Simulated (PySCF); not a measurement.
Species: azulene `c1ccc2cccc-2cc1`, charge 0, multiplicity 1, gas phase. Level: ωB97X-D3(BJ)/def2-SVP // PBE-D3(BJ)/def2-SVP (PySCF).  1 Ha = 27.2114 eV.

| state (all at the geometry of the parent) | total energy (Ha) |
|---|---|
| parent, N electrons | -385.74144 |
| N − 1 electrons | -385.47283 |
| N + 1 electrons | -385.76011 |

The lowest singlet excitation (Tamm–Dancoff, same level and geometry) is 2.55 eV; the HOMO lies at -7.59 eV against the vacuum level. Excitations are Tamm–Dancoff values on a coarser integration grid. The basis has no diffuse functions, so Rydberg states are missing or too high.

**Question.** Work out the vertical ionisation energy, the vertical electron affinity and the fundamental gap. How much is the lowest singlet exciton bound, and how far is −ε(HOMO) from the ionisation energy?

**Answer.** IE = E(N − 1) − E(N) = 0.26861 Ha = 7.31 eV. EA = E(N) − E(N + 1) = 0.01867 Ha = 0.51 eV. Both are measured against an electron at rest far away. Fundamental gap IE − EA = 6.80 eV. The basis has no diffuse functions, which puts the anion too high, so the affinity is too small and the gap too large. Exciton binding = fundamental gap − S1 = 6.80 − 2.55 = 4.25 eV for the lone molecule; screening in a film lowers it. IE − (−ε(HOMO)) = 7.31 − 7.59 = -0.28 eV, which is zero for the exact functional.
